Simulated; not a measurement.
Ionisation ladder of fermium, from Fm66+ to Fm87+. Each ion is in the ground configuration listed by NIST, and IE = E(next ion) - E(this ion). Calculated with a radial shooting solver on a logarithmic mesh with Libxc functionals: non-relativistic Kohn-Sham, TPSS, spin-polarised, spherical densities, point nucleus; open shells are filled with parallel spins first (spin-orbit coupling, left out, can overturn this in heavy ions); meta-GGA in the generalised Kohn-Sham scheme; relativity is left out, which matters for an element this heavy.

| species | configuration | E (hartree) | IE, Delta-SCF (eV) | IE, NIST (eV) | kind | error (eV) |
|---|---|---|---|---|---|---|
| Fm66+ | [Ar] 3d10 4s2 4p4 | -27486.2037 | 4627.5 | 4760 | theory | -132.5 |
| Fm67+ | [Ar] 3d10 4s2 4p3 | -27316.1463 | 4727.9 | 4840 | theory | -112.1 |
| Fm68+ | [Ar] 3d10 4s2 4p2 | -27142.3978 | 4805.6 | 5420 | theory | -614.4 |
| Fm69+ | [Ar] 3d10 4s2 4p1 | -26965.7948 | 4881.7 | 5510 | theory | -628.3 |
| Fm70+ | [Ar] 3d10 4s2 | -26786.3939 | 5084.9 | 5760 | theory | -675.1 |
| Fm71+ | [Ar] 3d10 4s1 | -26599.5283 | 5168.9 | 5860 | theory | -691.1 |
| Fm72+ | [Ar] 3d10 | -26409.5761 | 9221.8 | 9200 | theory | +21.8 |
| Fm73+ | [Ar] 3d9 | -26070.6821 | 9404.8 | 9370 | theory | +34.8 |
| Fm74+ | [Ar] 3d8 | -25725.0624 | 9588.5 | 9570 | theory | +18.5 |
| Fm75+ | [Ar] 3d7 | -25372.6924 | 9772.7 | 9770 | theory | +2.7 |
| Fm76+ | [Ar] 3d6 | -25013.5534 | 9957.1 | 9970 | theory | -12.9 |
| Fm77+ | [Ar] 3d5 | -24647.6381 | 10198.4 | 10160 | theory | +38.4 |
| Fm78+ | [Ar] 3d4 | -24272.8546 | 10388.9 | 10660 | theory | -271.1 |
| Fm79+ | [Ar] 3d3 | -23891.0685 | 10580.1 | 10860 | theory | -279.9 |
| Fm80+ | [Ar] 3d2 | -23502.2571 | 10771.7 | 11080 | theory | -308.3 |
| Fm81+ | [Ar] 3d1 | -23106.4038 | 10963.5 | 11280 | theory | -316.5 |
| Fm82+ | [Ar] | -22703.5030 | 11488.8 | 11850 | theory | -361.2 |
| Fm83+ | [Ne] 3s2 3p5 | -22281.2979 | 11649.5 | 12020 | theory | -370.5 |
| Fm84+ | [Ne] 3s2 3p4 | -21853.1866 | 11806.8 | 12220 | theory | -413.2 |
| Fm85+ | [Ne] 3s2 3p3 | -21419.2964 | 12019.8 | 12390 | theory | -370.2 |
| Fm86+ | [Ne] 3s2 3p2 | -20977.5775 | 12183.0 | 14180 | theory | -1997.0 |
| Fm87+ | [Ne] 3s2 3p1 | -20529.8610 | 12342.6 | 14400 | theory | -2057.4 |

Reference values: NIST Atomic Spectra Database (exp. = measured, semi-emp. = semi-empirical, theory = theoretical value adopted there). The ionisation energy per charge of the ion left behind rises most, in proportion, at Fm72+ ([Ar] 3d10), from 71.790 to 126.33 eV. Relativity is left out here, which matters for elements this heavy. Open shells are spherical and high-spin; term and fine-structure splittings are not resolved.

Timing: 23 timed runs behind this needed 0.07 to 0.15 s of wall time each (median 0.09 s), on one thread (processor not recorded).
